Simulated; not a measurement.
`C[SiH2]BBr` + `B[SiH2]Cl` → `BBBr` + `C[SiH2][SiH2]Cl`  (redistribution)

Calculated with an electronic-structure code (gas phase, PBE0-D4/def2-TZVP geometries, no zero-point term in ΔE). CBS: MP2 limit from def2 TZ/QZ plus the TZ coupled-cluster correction, frozen cores. This one scheme is used for every species. Functionals use def2-TZVPP. For Br outer-core shells are correlated without core-valence functions, which leaves a few kJ/mol of doubt a bond. Scalar relativity is left out up to krypton. Each species was taken in one conformer, which may not be the lowest.

```csv
level,ΔE (kJ/mol)
r2SCAN-D4,-38.0
ωB97X-V,-32.9
r2SCAN,-37.7
CCSD/def2-TZVPP,-28.7
```

What does CCSD(T)/CBS give? (An estimate is asked.)

The program gave: -30.4 kJ/mol. The listed levels differ from it by -7.6, -2.5, -7.3, 1.7 kJ/mol.

Largest T1 diagnostic among the species: 0.011.

CCSD(T)/CBS has its own doubt, a few kJ/mol and more with outer-core shells, so smaller differences from it don't rank the levels.

Wall times of runs on species here: PBE0-D4/def2-TZVP vibrational analysis (3 runs), 45 s to 7.8 min each. They ran on 2 threads of Arm Neoverse V1 or Arm Neoverse V2 (where recorded). Some shared hosts; development build.
